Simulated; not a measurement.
Isolated molecules relaxed with PBE0-D4/def2-TZVP; ΔE leaves out vibrations. CCSD(T)/CBS is the MP2 limit (def2-TZVPP, def2-QZVPP) plus CCSD(T) − MP2 in def2-TZVPP, frozen cores. DFT in def2-TZVPP. Elements past krypton have def2 core potentials. For Br, I outer-core shells are correlated without core-valence functions, which leaves a few kJ/mol of doubt a bond. Scalar relativity is left out up to krypton. One conformer a species, not always the lowest.

Consider the ligand exchange at the Si–Br bond: `C=C[SiH2]Br` + HI → `C=C[SiH2]I` + HBr.

`C=C[SiH2]Br`:

```xyz
9

C    -0.993   -0.689   -1.014
C    -0.012   -0.741   -0.117
Si    0.749    0.791    0.582
Br    0.408    0.878    2.783
H    -1.397    0.257   -1.365
H    -1.439   -1.585   -1.438
H     0.352   -1.714    0.209
H     2.218    0.821    0.390
H     0.114    1.982   -0.030
```

HI:

Cartesian coordinates in Å:
```
I -0.078 -0.077 -0.798
H 0.078 0.077 0.798
```

`C=C[SiH2]I`:

```xyz
9

C     0.070    0.919   -1.299
C    -0.604    0.188   -0.415
Si    0.256   -0.822    0.874
I    -0.317    0.008    3.107
H    -0.430    1.509   -2.061
H     1.156    0.960   -1.299
H    -1.691    0.186   -0.451
H    -0.163   -2.244    0.843
H     1.724   -0.704    0.701
```

HBr:

```xyz
2

Br    0.079    0.571    0.415
H    -0.079   -0.571   -0.415
```

Problem. Is it downhill or uphill in electronic energy at CCSD(T)/CBS, and by how much? (Best estimate.)

Solution. The calculation gave: Uphill: ΔE = +6.4 kJ/mol.

Problem. What do these levels give: BLYP-D4, r2SCANh-D4, CAM-B3LYP-D4, ωB97M-V, PBE, r2SCAN, PBE0, BHLYP, LC-ωPBE, CCSD(T)/def2-SVP, CCSD(T)/def2-TZVPP, HF/CBS(def2)? (Best estimate.)

Solution. The calculation gave: BLYP-D4 8.2, r2SCANh-D4 7.8, CAM-B3LYP-D4 10.7, ωB97M-V 9.9, PBE 6.6, r2SCAN 8.2, PBE0 7.1, BHLYP 11.8, LC-ωPBE 9.2, CCSD(T)/def2-SVP 8.0, CCSD(T)/def2-TZVPP 9.4, HF/CBS(def2) 13.0 kJ/mol.

Largest T1 diagnostic among the species: 0.010.

In def2-TZVPP, CCSD(T) changes the Hartree–Fock value by −4.0 kJ/mol (the triples alone add −1.2 kJ/mol) and MP2 changes it by −7.7 kJ/mol. Leaving LDA and LC-ωPBE aside and taking each functional with its dispersion term where it has one, the values, not all of them listed here, spread over 6.6 kJ/mol, from PBE-D4 to B97M-V.

Wall times of runs on species here (2 to 9 atoms): BLYP-D4/def2-TZVPP single point (4 runs), 0.3 to 1.7 s each; LC-wPBE/def2-TZVPP single point (2 runs), 0.55 to 2.3 s each; r2SCANh-D4/def2-TZVPP single point (4 runs), 0.65 to 4.5 s each; B97M-V/def2-TZVPP single point (4 runs), 0.9 to 9 s each; PBE0-D4/def2-TZVP relaxation (4 runs), 2 to 30 s each; PBE0-D4/def2-TZVP vibrational analysis (4 runs), 3.5 s to 1.8 min each. They ran on 2 to 4 threads of various AMD EPYC, Arm Neoverse and Intel Xeon processors (where recorded). Some hosts were shared, so the times are rough. The program was a development build.
